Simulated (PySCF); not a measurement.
A series of related molecules.

All values: PBE0/pcSseg-1 (PySCF) at GFN2-xTB geometries, gas phase, one conformer each.

Problem. Rank by HOMO–LUMO gap, lowest first.
A. `CC(C)=C(C=O)C(=O)[SiH2]Cl`
B. `CC(C)=C(C=O)[C@H](C)[SiH2]Cl`
C. `CC1=C(C=O)[C@@H]([SiH2]Cl)C1`
D. `CC(C)[C@H](C=O)C[SiH2]Cl`
E. `CC(C)=C(C[SiH2]CCl)C=O`
F. `CC1=C(C(C1)=O)C[SiH2]Cl`

Solution. A (4.33 eV), E (4.90 eV), B (5.41 eV), C (5.59 eV), F (5.96 eV), D (6.67 eV).

Problem. Rank by dipole moment, lowest first.
A. `[CH3:1][C:2]([CH3:3])=[C:4]([CH:5]=[O:6])[CH2:7][SiH2:8][CH2:9][Cl:10]` with C2–C4–C5–O6 -179°, C2–C4–C7–Si8 177°, C4–C7–Si8–C9 -177°, C7–Si8–C9–Cl10 61°
B. `[CH3:1][C:2]([CH3:3])=[C:4]([CH:5]=[O:6])[C@H:7]([CH3:8])[SiH2:9][Cl:10]` with C2–C4–C5–O6 -166°, C2–C4–C7–C8 -100°, C4–C7–Si9–Cl10 -41°
C. `[CH3:1][CH2:2]/[C:3]([CH3:4])=[C:5](\[CH:6]=[O:7])[CH2:8][SiH2:9][Cl:10]` with C1–C2–C3–C4 90°, C3–C5–C6–O7 176°, C3–C5–C8–Si9 -174°, C5–C8–Si9–Cl10 176°
D. `[CH3:1]/[CH:2]=[C:3](\[CH:4]=[O:5])[CH2:6][SiH2:7][Cl:8]` with C2–C3–C4–O5 -169°, C2–C3–C6–Si7 102°, C3–C6–Si7–Cl8 -53°
E. `[CH3:1][C:2]1=[C:3]([CH2:4][SiH2:5][Cl:6])[C:7](=[O:8])[CH2:9]1` with C2–C3–C4–Si5 94°, C3–C4–Si5–Cl6 -58°
F. `[CH3:1][C:2]1=[C:3]([CH:4]=[O:5])[C@@H:6]([SiH2:7][Cl:8])[CH2:9]1` with C2–C3–C4–O5 169°, C3–C6–Si7–Cl8 50°

Solution. D (2.99 D), E (3.17 D), F (4.03 D), B (5.22 D), A (5.82 D), C (7.46 D).

Problem. Rank by the lowest Hirshfeld charge on any atom, lowest value first.
A. `CC(C)=C(C=O)C(=O)[SiH2]Cl`
B. `CC(C)=C(C=O)C[SiH2]F`
C. `CC(C)=C(C=O)C[SiH2]CCl`
D. `O=C1CC(C)=C1C[SiH2]Cl`
E. `CC(C)=C(C=O)[C@H](C)[SiH2]Cl`
F. `C/C=C(\C=O)C[SiH2]Cl`

Solution. D (-0.255 e), B (-0.229 e), F (-0.216 e), A (-0.195 e), E (-0.181 e), C (-0.170 e).

All values together:

```tsv
SMILES	change	formula	μ (D)	HOMO (eV)	LUMO (eV)	lowest IAO charge (e)	highest IAO charge (e)	lowest Hirshfeld charge (e)	highest Hirshfeld charge (e)
CC(C)=C(C=O)C[SiH2]Cl	parent	C6H11ClOSi	7.40	-7.72	-2.28	-0.559 (C)	+0.819 (Si)	-0.211 (Cl)	+0.297 (Si)
CC(C)[C@H](C=O)C[SiH2]Cl	H2 added to a C-C multiple bond	C6H13ClOSi	3.95	-7.70	-1.04	-0.547 (C)	+0.808 (Si)	-0.177 (O)	+0.325 (Si)
CC(C)=C(C=O)C(=O)[SiH2]Cl	CH2 replaced by C=O	C6H9ClO2Si	5.43	-6.87	-2.54	-0.436 (C)	+0.762 (Si)	-0.195 (O)	+0.299 (Si)
CC1=C(C[SiH2]Cl)C(=O)C1	ring closed by a new C-C bond	C6H9ClOSi	3.17	-7.12	-1.16	-0.562 (C)	+0.817 (Si)	-0.255 (O)	+0.358 (Si)
CC(C)=C(C=O)OC[SiH2]Cl	O inserted into a C-C bond	C6H11ClO2Si	1.70	-7.14	-1.65	-0.428 (C)	+0.825 (Si)	-0.219 (O)	+0.351 (Si)
CC(C)=C(C=O)CC[SiH2]Cl	CH2 inserted into a C-C bond	C7H13ClOSi	1.59	-7.13	-1.59	-0.541 (C)	+0.802 (Si)	-0.221 (O)	+0.353 (Si)
CC(C)=C(C=O)C[SiH2]CCl	CH2 inserted into a Si-Cl bond	C7H13ClOSi	5.82	-6.99	-2.09	-0.554 (C)	+0.796 (Si)	-0.170 (C)	+0.288 (Si)
CC1=C(C=O)[C@@H]([SiH2]Cl)C1	ring closed by a new C-C bond	C6H9ClOSi	4.03	-7.36	-1.76	-0.442 (C)	+0.797 (Si)	-0.229 (O)	+0.340 (Si)
C/C=C(\C=O)C[SiH2]Cl	terminal C group replaced by H	C5H9ClOSi	2.99	-7.47	-1.76	-0.544 (C)	+0.812 (Si)	-0.216 (O)	+0.347 (Si)
CC/C(C)=C(\C=O)C[SiH2]Cl	CH2 inserted into a C-C bond	C7H13ClOSi	7.46	-7.67	-2.32	-0.559 (C)	+0.818 (Si)	-0.212 (Cl)	+0.297 (Si)
CC(C)=C(C=O)[C@H](C)[SiH2]Cl	H on C replaced by CH3	C7H13ClOSi	5.22	-7.29	-1.88	-0.431 (C)	+0.805 (Si)	-0.181 (O)	+0.308 (Si)
CC(C)=C(C=O)C[SiH2]F	Cl replaced by F	C6H11FOSi	3.16	-7.17	-1.58	-0.566 (C)	+1.096 (Si)	-0.229 (O)	+0.429 (Si)
```

Conformers: `[CH3:1][C:2]([CH3:3])=[C:4]([CH:5]=[O:6])[CH2:7][SiH2:8][Cl:9]` with C2–C4–C5–O6 -179°, C2–C4–C7–Si8 176°, C4–C7–Si8–Cl9 -177°; `[CH3:1][CH:2]([CH3:3])[C@H:4]([CH:5]=[O:6])[CH2:7][SiH2:8][Cl:9]` with C1–C2–C4–C5 -170°, C2–C4–C5–O6 -147°, C2–C4–C7–Si8 176°, C4–C7–Si8–Cl9 34°; `[CH3:1][C:2]([CH3:3])=[C:4]([CH:5]=[O:6])[C:7](=[O:8])[SiH2:9][Cl:10]` with C2–C4–C5–O6 -160°, C2–C4–C7–O8 -33°, C4–C7–Si9–Cl10 -50°; `[CH3:1][C:2]1=[C:3]([CH2:4][SiH2:5][Cl:6])[C:7](=[O:8])[CH2:9]1` with C2–C3–C4–Si5 94°, C3–C4–Si5–Cl6 -58°; `[CH3:1][C:2]([CH3:3])=[C:4]([CH:5]=[O:6])[O:7][CH2:8][SiH2:9][Cl:10]` with C2–C4–C5–O6 -6°, C2–C4–O7–C8 111°, C4–O7–C8–Si9 -176°, O7–C8–Si9–Cl10 67°; `[CH3:1][C:2]([CH3:3])=[C:4]([CH:5]=[O:6])[CH2:7][CH2:8][SiH2:9][Cl:10]` with C2–C4–C5–O6 6°, C2–C4–C7–C8 -94°, C4–C7–C8–Si9 171°, C7–C8–Si9–Cl10 -63°; `[CH3:1][C:2]([CH3:3])=[C:4]([CH:5]=[O:6])[CH2:7][SiH2:8][CH2:9][Cl:10]` with C2–C4–C5–O6 -179°, C2–C4–C7–Si8 177°, C4–C7–Si8–C9 -177°, C7–Si8–C9–Cl10 61°; `[CH3:1][C:2]1=[C:3]([CH:4]=[O:5])[C@@H:6]([SiH2:7][Cl:8])[CH2:9]1` with C2–C3–C4–O5 169°, C3–C6–Si7–Cl8 50°; `[CH3:1]/[CH:2]=[C:3](\[CH:4]=[O:5])[CH2:6][SiH2:7][Cl:8]` with C2–C3–C4–O5 -169°, C2–C3–C6–Si7 102°, C3–C6–Si7–Cl8 -53°; `[CH3:1][CH2:2]/[C:3]([CH3:4])=[C:5](\[CH:6]=[O:7])[CH2:8][SiH2:9][Cl:10]` with C1–C2–C3–C4 90°, C3–C5–C6–O7 176°, C3–C5–C8–Si9 -174°, C5–C8–Si9–Cl10 176°; `[CH3:1][C:2]([CH3:3])=[C:4]([CH:5]=[O:6])[C@H:7]([CH3:8])[SiH2:9][Cl:10]` with C2–C4–C5–O6 -166°, C2–C4–C7–C8 -100°, C4–C7–Si9–Cl10 -41°; `[CH3:1][C:2]([CH3:3])=[C:4]([CH:5]=[O:6])[CH2:7][SiH2:8][F:9]` with C2–C4–C5–O6 -170°, C2–C4–C7–Si8 97°, C4–C7–Si8–F9 -72°.

Problem. Give the shifts from the parent, `CC(C)=C(C=O)C[SiH2]Cl`.

Solution. 
| SMILES | change in μ (D) | change in HOMO (eV) | change in LUMO (eV) |
| --- | --- | --- | --- |
| CC(C)[C@H](C=O)C[SiH2]Cl | -3.45 | +0.02 | +1.24 |
| CC(C)=C(C=O)C(=O)[SiH2]Cl | -1.97 | +0.85 | -0.26 |
| CC1=C(C[SiH2]Cl)C(=O)C1 | -4.23 | +0.60 | +1.12 |
| CC(C)=C(C=O)OC[SiH2]Cl | -5.70 | +0.58 | +0.63 |
| CC(C)=C(C=O)CC[SiH2]Cl | -5.81 | +0.59 | +0.69 |
| CC(C)=C(C=O)C[SiH2]CCl | -1.58 | +0.73 | +0.19 |
| CC1=C(C=O)[C@@H]([SiH2]Cl)C1 | -3.37 | +0.36 | +0.52 |
| C/C=C(\C=O)C[SiH2]Cl | -4.41 | +0.25 | +0.52 |
| CC/C(C)=C(\C=O)C[SiH2]Cl | +0.06 | +0.05 | -0.04 |
| CC(C)=C(C=O)[C@H](C)[SiH2]Cl | -2.18 | +0.43 | +0.40 |
| CC(C)=C(C=O)C[SiH2]F | -4.24 | +0.55 | +0.70 |

Cost: 12 timed runs behind this (PBE0/pcSseg-1 NMR shielding; inputs of 17 to 23 atoms) needed 48 s to 2.5 min of wall time each (median 87 s), on one thread of various Arm Neoverse and Intel Xeon processors. The hosts were shared with other jobs.
